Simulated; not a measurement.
Input (CCSD(T)/cc-pVTZ):

Input:
```yaml
crystal:
  periodic: [false, false, false]
  atoms:
    - {symbol: F, position_ang: [-0.00000000, -0.00000000, -1.11767544]}
    - {symbol: S, position_ang: [0.00000000, 0.00000000, 0.62869244]}
basis:
  gaussian:
    orbitals: cc-pVTZ
total_charge: -1
magnetization: {spin_polarized: false}
correlation: {method: ccsd_t, electrons: outside_noble_gas}
```

End of the output:

```
WARN dft: RAYON_NUM_THREADS=1 ignored (pool sized by the plan → 1); use --threads N
Functional definition: HF
integrals: 0.03 GiB planned
387 factors; integrals over basis functions are off by at most 9.4e-4 eV
mean field: 0.10 GiB planned
mean field evaluation 1: about -13521.7731 eV, gradient 3.5e1 eV
mean field evaluation 2: about -13521.7818 eV, gradient 3.5e1 eV
mean field evaluation 4: about -13524.0496 eV, gradient 2.3e0 eV
mean field evaluation 8: about -13524.0717 eV, gradient 8.8e-4 eV
mean field evaluation 16: about -13524.0428 eV, gradient 2.3e0 eV
mean field -13524.07165998 eV, -497.0004665593 hartree, gradient 2.8e-6 eV, S^2 0.000000; 0 other end points of the search recorded, 0 dependent functions left out
6 core orbitals not correlated
reference -13524.07165998 eV, -497.0004665593 hartree; 7, 7 occupied and 51, 51 virtual orbitals, 387 factors
second order -11.64429014 eV of doubles, -0.00000000 eV of singles
coupled cluster: 0.09 GiB planned
cycle   1  -11.76027359 eV  change   -1.2e-1 eV  update   7.8e-2
cycle   2  -12.04632339 eV  change   -2.9e-1 eV  update   2.6e-2
cycle   3  -12.12442275 eV  change   -7.8e-2 eV  update   1.4e-2
cycle   4  -12.11270285 eV  change    1.2e-2 eV  update   3.3e-3
cycle   5  -12.11381960 eV  change   -1.1e-3 eV  update   1.4e-3
cycle   6  -12.11413369 eV  change   -3.1e-4 eV  update   3.9e-4
cycle   7  -12.11386204 eV  change    2.7e-4 eV  update   1.3e-4
cycle   8  -12.11388596 eV  change   -2.4e-5 eV  update   3.4e-5
cycle   9  -12.11389985 eV  change   -1.4e-5 eV  update   1.1e-5
perturbative correction -0.42958733 eV, -0.0157870433 hartree
Total energy: -13536.61514716 eV, -497.4614312109 hartree
```
